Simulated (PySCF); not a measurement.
Record of a relaxation.

Species: C7H7OPS.
Atom-mapped SMILES: `[CH3:1][S:2][c:3]1[cH:4][cH:5][c:6]([CH:7]=[O:8])[p:9][cH:10]1` (hydrogens: H11, H12, H13 on C1; H14 on C4; H15 on C5; H16 on C7; H17 on C10)

Computed by this run: PySCF 2.14.0, PBE0-D3(BJ)/def2-SVP geometry optimisation, gas phase; density fitting, grid level 1; the optimiser is geomeTRIC in internal coordinates, started from a GFN2-xTB structure with every atom displaced at random (about 0.01 Å). 9 of its 10 geometries are shown. The frame can shift and turn from step to step; on so coarse a grid that alone can change the energy by a few meV, and forces under 0.02 eV/Å are noise.

Step 0: E = -29512.5262 eV, largest atomic force 3.006 eV/Å
```
atom  x, y, z in Å  |  force x, y, z in eV/Å
C1      3.252    0.221   -0.410   -2.140   0.711   0.006
S2      2.465   -0.931    0.742    0.059  -0.229   0.125
C3      0.721   -0.585    0.678    1.976  -0.146   0.042
C4      0.230    0.398   -0.147   -2.948  -0.286   0.510
C5     -1.158    0.651   -0.188    0.796  -0.487   0.567
C6     -2.106   -0.004    0.590    1.169  -0.710   0.370
C7     -3.505    0.318    0.508   -0.431   0.737  -0.487
O8     -4.347   -0.234    1.157   -0.945  -0.371   0.447
P9     -1.746   -1.291    1.753    0.410   0.114  -0.187
C10    -0.031   -1.370    1.544   -1.204   0.361  -0.226
H11     3.023    1.263   -0.090    0.268  -0.360  -0.173
H12     4.304    0.050   -0.355    1.077  -0.274  -0.033
H13     2.846    0.074   -1.433    0.408  -0.011   0.234
H14     0.825    0.977   -0.779    1.296   0.928  -1.060
H15    -1.513    1.423   -0.846   -0.229   0.586  -0.550
H16    -3.776    1.142   -0.196   -0.012   0.117  -0.161
H17     0.500   -2.088    2.132    0.452  -0.681   0.576
```

Step 1: E = -29512.7489 eV, largest atomic force 0.661 eV/Å
```
atom  x, y, z in Å  |  force x, y, z in eV/Å
C1      3.167    0.231   -0.548    0.623  -0.085   0.205
S2      2.537   -0.832    0.755   -0.013   0.103  -0.073
C3      0.811   -0.546    0.715   -0.333  -0.046   0.097
C4      0.190    0.416   -0.095    0.444   0.247  -0.293
C5     -1.182    0.633   -0.085   -0.083   0.080  -0.114
C6     -2.103   -0.067    0.695   -0.035   0.042  -0.025
C7     -3.532    0.297    0.571   -0.006  -0.099   0.102
O8     -4.442   -0.216    1.174    0.128   0.018  -0.056
P9     -1.652   -1.346    1.808   -0.153   0.025   0.032
C10     0.053   -1.355    1.581    0.232  -0.166   0.127
H11     2.944    1.293   -0.380   -0.040   0.041   0.063
H12     4.267    0.099   -0.511   -0.317   0.061  -0.054
H13     2.813   -0.087   -1.532   -0.113  -0.038  -0.220
H14     0.807    1.035   -0.766   -0.265  -0.208   0.238
H15    -1.572    1.419   -0.751    0.027  -0.095   0.083
H16    -3.724    1.128   -0.159    0.006   0.023  -0.026
H17     0.609   -2.090    2.185   -0.102   0.097  -0.087
```

Step 2: E = -29512.7608 eV, largest atomic force 0.203 eV/Å
```
atom  x, y, z in Å  |  force x, y, z in eV/Å
C1      3.177    0.249   -0.539    0.021  -0.005  -0.004
S2      2.524   -0.851    0.724    0.077  -0.102   0.084
C3      0.793   -0.563    0.716    0.054   0.066  -0.070
C4      0.196    0.401   -0.110   -0.075  -0.047   0.038
C5     -1.176    0.622   -0.101   -0.025   0.065  -0.073
C6     -2.099   -0.059    0.693    0.092   0.084  -0.070
C7     -3.526    0.302    0.566    0.097  -0.147   0.099
O8     -4.416   -0.220    1.187   -0.132   0.068  -0.042
P9     -1.666   -1.320    1.832   -0.062  -0.014   0.009
C10     0.040   -1.361    1.598    0.103   0.039  -0.052
H11     2.986    1.306   -0.306   -0.022   0.007   0.000
H12     4.266    0.088   -0.534   -0.051  -0.028   0.008
H13     2.789   -0.003   -1.537    0.001   0.029   0.015
H14     0.811    1.000   -0.784   -0.046  -0.036   0.054
H15    -1.565    1.395   -0.776   -0.014  -0.002   0.002
H16    -3.730    1.120   -0.176   -0.018  -0.005   0.017
H17     0.587   -2.094    2.203    0.001   0.030  -0.015
```

Step 3: E = -29512.7577 eV, largest atomic force 0.404 eV/Å
```
atom  x, y, z in Å  |  force x, y, z in eV/Å
C1      3.205    0.251   -0.519   -0.254   0.075  -0.085
S2      2.522   -0.872    0.709   -0.014  -0.035   0.017
C3      0.792   -0.559    0.697    0.018   0.007  -0.009
C4      0.179    0.396   -0.128   -0.070  -0.060   0.051
C5     -1.194    0.619   -0.119    0.019  -0.074   0.082
C6     -2.104   -0.058    0.692   -0.061  -0.154   0.160
C7     -3.534    0.287    0.579   -0.125   0.286  -0.256
O8     -4.451   -0.205    1.188    0.171  -0.150   0.112
P9     -1.659   -1.306    1.841    0.046  -0.020  -0.015
C10     0.047   -1.349    1.591   -0.058   0.044  -0.029
H11     3.044    1.303   -0.240   -0.009  -0.015  -0.028
H12     4.283    0.056   -0.529    0.116  -0.052   0.007
H13     2.800    0.054   -1.526    0.052   0.027   0.113
H14     0.783    0.988   -0.808    0.130   0.095  -0.102
H15    -1.590    1.382   -0.799   -0.012   0.031  -0.030
H16    -3.730    1.100   -0.170    0.010   0.032  -0.031
H17     0.599   -2.074    2.197    0.043  -0.036   0.045
```

Step 4: E = -29512.7643 eV, largest atomic force 0.107 eV/Å
```
atom  x, y, z in Å  |  force x, y, z in eV/Å
C1      3.188    0.251   -0.516   -0.012   0.017  -0.002
S2      2.524   -0.873    0.721   -0.026   0.040  -0.042
C3      0.796   -0.559    0.701   -0.061  -0.021   0.030
C4      0.185    0.396   -0.124    0.068   0.026  -0.044
C5     -1.187    0.621   -0.119    0.042  -0.072   0.067
C6     -2.100   -0.059    0.686    0.002   0.041  -0.051
C7     -3.528    0.295    0.565    0.023  -0.045   0.053
O8     -4.421   -0.222    1.189   -0.066   0.022  -0.021
P9     -1.659   -1.313    1.831   -0.001  -0.004   0.000
C10     0.048   -1.349    1.590   -0.049   0.000   0.011
H11     3.016    1.303   -0.247   -0.004  -0.007  -0.001
H12     4.269    0.064   -0.525    0.030  -0.001  -0.013
H13     2.784    0.041   -1.518    0.008   0.001   0.018
H14     0.794    0.992   -0.802    0.037   0.027  -0.027
H15    -1.581    1.387   -0.798    0.008   0.001  -0.002
H16    -3.736    1.112   -0.177   -0.005  -0.013   0.008
H17     0.600   -2.073    2.200    0.004  -0.014   0.015
```

Step 6: E = -29512.7650 eV, largest atomic force 0.090 eV/Å
```
atom  x, y, z in Å  |  force x, y, z in eV/Å
C1      3.180    0.256   -0.517    0.057  -0.011   0.025
S2      2.524   -0.867    0.725    0.008  -0.007   0.007
C3      0.795   -0.563    0.708    0.019   0.011  -0.011
C4      0.195    0.396   -0.121   -0.027  -0.030   0.033
C5     -1.178    0.616   -0.113   -0.025   0.062  -0.060
C6     -2.099   -0.064    0.684    0.011  -0.014   0.008
C7     -3.527    0.294    0.559    0.001   0.000  -0.011
O8     -4.430   -0.218    1.171    0.014  -0.004  -0.002
P9     -1.664   -1.321    1.827   -0.002   0.007   0.001
C10     0.043   -1.354    1.594    0.024  -0.013   0.009
H11     2.999    1.309   -0.256    0.000   0.004   0.010
H12     4.264    0.078   -0.526   -0.026   0.007  -0.001
H13     2.779    0.036   -1.516   -0.011  -0.003  -0.024
H14     0.809    0.994   -0.795   -0.034  -0.018   0.024
H15    -1.569    1.385   -0.791   -0.004  -0.003   0.005
H16    -3.725    1.113   -0.184    0.003   0.003  -0.001
H17     0.594   -2.078    2.207   -0.006   0.008  -0.011
```

Step 7: E = -29512.7654 eV, largest atomic force 0.037 eV/Å
```
atom  x, y, z in Å  |  force x, y, z in eV/Å
C1      3.182    0.259   -0.509   -0.001   0.001   0.001
S2      2.523   -0.870    0.724    0.003  -0.003   0.001
C3      0.795   -0.565    0.709    0.003   0.003  -0.004
C4      0.192    0.393   -0.120   -0.001   0.013  -0.012
C5     -1.180    0.617   -0.119    0.014  -0.026   0.022
C6     -2.099   -0.063    0.680   -0.011   0.000  -0.002
C7     -3.526    0.291    0.552   -0.006   0.006   0.001
O8     -4.429   -0.221    1.164    0.001  -0.007  -0.001
P9     -1.664   -1.317    1.827   -0.008  -0.003   0.000
C10     0.043   -1.355    1.596   -0.013   0.012  -0.009
H11     3.006    1.310   -0.238    0.001  -0.001   0.002
H12     4.265    0.077   -0.523    0.007   0.000   0.001
H13     2.778    0.051   -1.511    0.004   0.002   0.006
H14     0.807    0.989   -0.795    0.004   0.006  -0.003
H15    -1.570    1.385   -0.799    0.002  -0.002   0.002
H16    -3.726    1.110   -0.191    0.001  -0.001  -0.003
H17     0.593   -2.079    2.209    0.000   0.000   0.001
```

Step 8: E = -29512.7654 eV, largest atomic force 0.033 eV/Å
```
atom  x, y, z in Å  |  force x, y, z in eV/Å
C1      3.193    0.259   -0.499   -0.031   0.009  -0.009
S2      2.522   -0.871    0.727   -0.009   0.006  -0.004
C3      0.793   -0.560    0.705   -0.007  -0.007   0.006
C4      0.189    0.397   -0.124    0.005  -0.009   0.007
C5     -1.184    0.617   -0.122   -0.008  -0.002   0.004
C6     -2.103   -0.064    0.676    0.011  -0.001  -0.001
C7     -3.532    0.286    0.547    0.010   0.002  -0.006
O8     -4.432   -0.232    1.159   -0.012   0.003  -0.004
P9     -1.668   -1.316    1.824    0.011  -0.005  -0.004
C10     0.040   -1.350    1.591   -0.007  -0.006   0.007
H11     3.022    1.310   -0.224    0.000  -0.001  -0.001
H12     4.275    0.070   -0.509    0.014  -0.003   0.003
H13     2.792    0.057   -1.504    0.006   0.003   0.013
H14     0.802    0.994   -0.798    0.017   0.012  -0.012
H15    -1.575    1.383   -0.802    0.000   0.005  -0.005
H16    -3.735    1.104   -0.195   -0.003  -0.002   0.001
H17     0.590   -2.072    2.205    0.004  -0.007   0.007
```

Step 9: E = -29512.7655 eV, largest atomic force under 0.02 eV/Å
```
atom  x, y, z in Å  |  force x, y, z in eV/Å
C1      3.191    0.262   -0.495   -0.011   0.004  -0.001
S2      2.522   -0.869    0.731   -0.003   0.001   0.001
C3      0.793   -0.561    0.708   -0.002  -0.002   0.002
C4      0.191    0.396   -0.122    0.005  -0.002   0.002
C5     -1.182    0.615   -0.123    0.002  -0.001   0.001
C6     -2.103   -0.066    0.673   -0.003   0.004  -0.004
C7     -3.531    0.285    0.540   -0.001  -0.006  -0.002
O8     -4.434   -0.232    1.148   -0.002   0.001  -0.003
P9     -1.669   -1.320    1.820    0.004   0.001  -0.004
C10     0.039   -1.352    1.592    0.000  -0.003   0.002
H11     3.017    1.313   -0.221    0.000   0.001   0.001
H12     4.274    0.076   -0.504    0.003   0.000   0.004
H13     2.792    0.058   -1.499    0.001   0.001   0.003
H14     0.805    0.994   -0.795    0.006   0.002  -0.002
H15    -1.572    1.383   -0.803    0.001   0.002  -0.001
H16    -3.730    1.105   -0.202    0.000   0.000   0.000
H17     0.589   -2.074    2.208    0.000  -0.002   0.001
```

Problem. Summarise the path.

Solution. The energy falls by 5.52 kcal/mol from step 0 to step 9; nine tenths of that is first reached at step 1. It rises by more than 0.2 meV at steps 3 and 5. The largest force goes from 3.006 to under 0.02 eV/Å. Among the bonds C4–H14 changes most, from 1.043 to 1.090 Å; the atoms move by 0.064 Å rms after alignment.

Problem. Follow the three bonds and two angles with the largest change from start to end.

Solution. 
```tsv
step	E above end (kcal/mol)	largest force (eV/Å)	C4–H14 (Å)	C6–C7 (Å)	C1–H12 (Å)	C7–C6–P9 (°)	H12–C1–H13 (°)
0	5.52	3.006	1.043	1.438	1.067	113.5	112.8
1	0.38	0.661	1.102	1.480	1.109	118.7	108.5
2	0.11	0.203	1.092	1.477	1.100	118.1	108.7
3	0.18	0.404	1.085	1.476	1.095	117.5	108.8
4	0.03	0.107	1.089	1.476	1.098	117.9	108.7
5	0.08	0.196	1.092	1.478	1.100	117.9	108.6
6	0.01	0.090	1.091	1.477	1.099	117.9	108.6
7	0.00	0.037	1.090	1.477	1.098	117.9	108.6
8	0.00	0.033	1.089	1.477	1.098	117.8	108.6
9	0.00	under 0.02	1.090	1.477	1.099	117.9	108.6
```

The cost below is that of the whole optimisation. The run took 3.1 min wall on one thread, Arm Neoverse V1 (aarch64), no GPU, shared host with 32 logical CPUs at a one-minute load of 15, and the process peaked at 0.80 GiB of memory.
